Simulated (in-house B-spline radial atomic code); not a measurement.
# Ionising the astatine ion At⁶⁺ with different functionals

Computed with a B-spline radial code for spherical atoms: scalar-relativistic (spin-free X2C) Hamiltonian, Fermi nucleus of rms radius 5.53912 fm, spin-polarised at highest spin, spherical fractional occupations for the functionals, and exact exchange of hybrids averaged over the configuration. The ionisation energy is the difference of two self-consistent energies, [Xe] 4f14 5d10 6s1 → [Xe] 4f14 5d10, without Breit or QED terms; ε is the level of the shell that loses the electron (its least bound occupied spin orbital). There is no spin-orbit coupling in this Hamiltonian.

| method | rung | ΔSCF (eV) | -ε(6s) (eV) |
| --- | --- | --- | --- |
| PBE0 | global hybrid | ? | ? |
| B3LYP | global hybrid | ? | ? |
| TPSSh | global hybrid | 87.28 | 81.97 |
| M06-2X | global hybrid | 87.59 | 84.78 |
| BHandHLYP | global hybrid | 87.22 | 84.17 |
| r2SCAN0 | global hybrid | 87.17 | 83.13 |
| B97-1 | global hybrid | 87.33 | 82.53 |
| HSE06 | range-separated hybrid | 87.47 | 82.56 |
| wB97X | range-separated hybrid | 86.79 | 85.11 |
| CAM-B3LYP | range-separated hybrid | 87.86 | 84.73 |
| LC-wPBE | range-separated hybrid | 87.47 | 85.98 |

(1) What does B3LYP give?

(2) What does PBE0 give?

(3) Among the functionals, which spreads more, the ΔSCF values or the orbital energies?

(4) How do they compare with the NIST value?

Results:

(1) ΔSCF 87.93 eV, and -ε(6s) = 83.00 eV.

(2) ΔSCF 87.46 eV, and -ε(6s) = 82.97 eV.

(3) The orbital energies: ΔSCF values span about 1.14 eV and the orbital energies 4.01 eV.

(4) NIST lists 85 eV ± 2 (tabulated theory, ground level to ground level). Errors run from +1.69 to +2.83 eV; all lie within about twice that uncertainty, so the table can't rank the methods.

Run times: 11 timed runs behind this needed 0.97 to 5.1 s of wall time each (median 1.3 s), on one thread (processor not recorded).
